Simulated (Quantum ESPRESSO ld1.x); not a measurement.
Results of a calculation; reference values are marked as such.
Np II, 92 electrons, occupied as [Rn] 5f4.5 6d1 7s0.5 (fractional occupations, a model configuration). Level of theory: Dirac Kohn-Sham, relativistic LDA (MacDonald-Vosko exchange, VWN5 correlation), spin-unpolarised, spherical densities, point nucleus; open shells are shared between the two j in proportion to 2j + 1 (ld1.x of Quantum ESPRESSO 7.5).

X-ray form factor f0, the Fourier transform of the density (f0(0) = 92):

sin(theta)/lambda (1/angstrom),f0 (electrons)
0.05,90.672
0.1,87.268
0.15,82.857
0.2,78.186
0.25,73.639
0.3,69.401
0.4,62.040
0.5,55.952
0.6,50.768
0.8,42.343
1,35.914
1.25,29.707
1.5,24.773
2,17.996

The calculation behind this needed 1.9 s of wall time on one thread (processor not recorded).
